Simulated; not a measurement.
Species: SeO$_{2}$, charge 0, singlet. SeO2 (selenium dioxide, SMILES O=[Se]=O).
B3LYP-D3(BJ)/def2-TZVP minimum from the program:
```xyz
3

O     -1.3669     0.5583    -0.0329
Se     0.0083    -0.2816     0.0062
O      1.3317     0.6385     0.0066
```
Charge 0, spin multiplicity 1.

Wanted: atomisation energy (electronic, to ground-state atoms), in kcal/mol. Open shells are spin-unrestricted; no spin-orbit coupling. Correlated methods leave the cores frozen (noble-gas shells, and filled d and f shells in the p block). No relativity. CBS(X,Y): correlation extrapolated as X^-3, Hartree-Fock from the larger set (Q,5: extrapolated as (X+1)exp(-9√X)). A bracket is a step between two methods taken in the basis named. Double hybrids freeze cores in their MP2 part. The T1 diagnostic of O2Se (O=[Se]=O, singlet) reaches 0.030 in the sets run. The restricted determinant of O2Se (O=[Se]=O, singlet) is unstable towards broken spin symmetry in at least one set run.

CCSD(T)/CBS(cc-pVQZ,cc-pV5Z) + [CCSDT(Q) - CCSD(T)]/cc-pVTZ + [CCSDTQ - CCSDT(Q)]/cc-pVDZ gives 210.6 kcal/mol.

### Question
What does PBE/def2-TZVPD give here, and how do the other levels compare?

### Answer
PBE gives 232.7 kcal/mol, 22.1 kcal/mol above it. Differences of the others: r2SCAN/def2-TZVPD 0.8; B2PLYP/def2-TZVPD -3.2; CCSD(T)/CBS(cc-pVQZ,cc-pV5Z) -1.2 kcal/mol. Nearer than PBE: r2SCAN/def2-TZVPD, B2PLYP/def2-TZVPD, CCSD(T)/CBS(cc-pVQZ,cc-pV5Z).
